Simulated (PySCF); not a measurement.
In(H)2(F)(HOMe) (CH6FInO), SMILES CO.[F][InH2] (of its parts, which are bonded in the computed structure), neutral, multiplicity 1.

Geometry optimised at r2SCAN-D4/def2-SVP. The def2 effective core potentials stand for the cores of In; spin–orbit coupling is left out.

Level of theory: r2SCAN-D4/def2-SVP in PySCF 2.14.0.

Frequencies are harmonic and unscaled.

**Question.** Give all harmonic wavenumbers and intensities. (The exact figures need the calculation; the answer reports its results.)

**Answer.** 
```csv
mode,ν (cm⁻¹),IR (km/mol),moving atoms (share of kinetic energy)
1,104,5.3,"H 34 %, C 31 %, O 24 %, F 10 %"
2,124,1.1,"H 65 %, C 17 %"
3,137,14.1,"H 48 %, F 24 %, C 15 %"
4,247,6.6,"O 46 %, F 28 %, H 13 %"
5,278,50.3,"O 51 %, H 23 %, F 12 %, In 12 %"
6,319,9.2,"H 78 %, O 18 %"
7,425,56.1,H 90 %
8,515,103.5,"F 76 %, In 12 %"
9,582,109.1,H 95 %
10,592,110.6,H 92 %
11,914,192.3,H 94 %
12,1073,99.2,"C 47 %, O 45 %, H 9 %"
13,1150,66.4,"H 83 %, C 13 %"
14,1176,0.7,"H 76 %, C 19 %"
15,1413,101.5,"H 86 %, C 8 %"
16,1462,4.7,"H 88 %, C 11 %"
17,1472,6.8,H 97 %
18,1488,8.4,H 96 %
19,1820,83.8,H 100 %
20,1848,210.8,H 99 %
21,3016,58.1,H 97 %
22,3112,26.5,"H 90 %, C 10 %"
23,3156,22.0,"H 90 %, C 10 %"
24,3263,395.0,H 94 %
```
